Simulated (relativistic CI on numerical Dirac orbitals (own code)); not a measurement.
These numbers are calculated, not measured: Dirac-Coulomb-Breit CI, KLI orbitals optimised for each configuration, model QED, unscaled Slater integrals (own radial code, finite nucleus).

The strongest absorption lines from the ground level of an ion, among the configurations computed and to levels below about 473 eV (vacuum wavelength in Å, gf): 26.425 (0.072), 27.833 (0.52), 27.939 (0.044), 28.088 (0.047), 28.132 (0.98), 28.164 (3), 28.865 (0.79), 28.924 (1.7).

Question: Which ion is it?
A. Sg60+
B. Sg58+
C. Rg63+
D. Sg56+

Answer: B. Sg58+ has 48 electrons and the ground level 4s²4p⁶4d¹⁰4f² ³H4; the strongest line goes to 4s²4p⁶4d⁹4f³ ³I°5. The pattern of lines fixes the number of electrons, and along that sequence the line energies rise steadily with the charge (about as its square where n changes within one kind of shell, about linearly where n is kept but much faster in heavy ions where fine structure, which grows about as Z⁴, sets the gap, and irregularly where shells cross), which fixes Z. Configurations outside the model, such as inner-shell arrays, can give stronger lines. At this charge energies of transitions that change n are usually good to better than 1 %, and those within a shell (Δn = 0) to a few per cent.

LS names give the leading component of a level, which can be under half, so a name can repeat, a term be missing and a line seem to break the LS rules.

Run time: the calculation behind this took 1.6 s on one thread (processor not recorded).
